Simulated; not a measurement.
Reactions of CH8O2Si2 (`CO[SiH](O)[SiH3]`).

Isolated molecules relaxed with PBE0-D4/def2-TZVP; ΔE leaves out vibrations. CCSD(T)/CBS adds triple-zeta CCSD(T) − MP2 to the extrapolated MP2 energy (def2 sets, frozen cores). This one scheme is used for every species, atoms too. Functionals use def2-TZVPP. B3LYP here is the variant with VWN-RPA as its local correlation; programs differ in this. Open shells (•) are unrestricted, without spin–orbit coupling. def2 core potentials past Kr. Bonds to Br, W are less sure, by a few kJ/mol each and by 10 to 20 or more in all where they break to atoms, as the def2 sets lack core-valence functions. Scalar relativity is left out up to krypton. One conformer a species, not always the lowest.

```
                                                                                          reaction  B2PLYP (kJ/mol)  B3LYP-D4 (kJ/mol)
                                                  `CO[SiH](O)[SiH3]` + HBr → `CO[SiH](O)Br` + SiH₄             -122               -117
                                              `CO[SiH](O)[SiH3]` + HCl → `CO[SiH]([SiH3])Cl` + H₂O               -2                 -5
                                                    `CO[SiH](O)[SiH3]` → `C[O]`• + `O[SiH][SiH3]`•              481                469
                                                   `CO[SiH](O)[SiH3]` + NH₃ → `CO[SiH](N)O` + SiH₄              -84                -78
                                       `CO[SiH](O)[SiH3]` + `O[SiH3]` → `CO[SiH](O)O[SiH3]` + SiH₄             -152               -149
                                  `CO[SiH](O)[SiH3]` + `O[SiH3]` → `O[SiH]([SiH3])O[SiH3]` + CH₃OH              -11                -15
                                              `CO[SiH](O)[SiH3]` + H₂O → `O[SiH](O)[SiH3]` + CH₃OH                1                  4
                             `CO[SiH](O)[SiH3]` + `[OH][AlH2]` → `O[SiH]([SiH3])[O][AlH2]` + CH₃OH              -18                -19
`CO[SiH](O)[SiH3]` + `C[O][W](=[NH])(=[NH])[OH]` → `C[O][W](=[NH])(=[NH])[O]C` + `O[SiH](O)[SiH3]`               -6                 -5
                                                      `CO[SiH](O)[SiH3]` → H• + `CO[Si](O)[SiH3]`•              393                390
```

Question: Give the CCSD(T)/CBS values in the same order. (Estimate.)

Answer: The calculation gave: -122, -8, 507, -80, -150, -14, 6, -19, -5, 405 kJ/mol.

Largest T1 diagnostic: 0.020, for `C[O][W](=[NH])(=[NH])[OH]`.

Wall times of runs on species here (2 to 15 atoms): PBE0-D4/def2-TZVPP single point (21 runs), 0.2 to 10 s each on 2 to 4 threads, plus one NVIDIA H100 GPU for 3 of the runs; B3LYP-D4/def2-TZVPP single point (21 runs), 0.25 to 16 s each on 2 to 4 threads, plus one NVIDIA H100 GPU for 3 of the runs; PBE0-D4/def2-TZVP relaxation (21 runs), 0.65 s to 2.4 min each on 2 to 4 threads, plus one NVIDIA H100 GPU for 6 of the runs; PBE0-D4/def2-TZVP vibrational analysis (18 runs), 0.8 s to 4.1 min each on 2 to 4 threads, plus one NVIDIA H100 GPU for 3 of the runs. They ran on various AMD EPYC and Arm Neoverse processors (where recorded). Some hosts and some GPUs were shared, and the program was a development build.
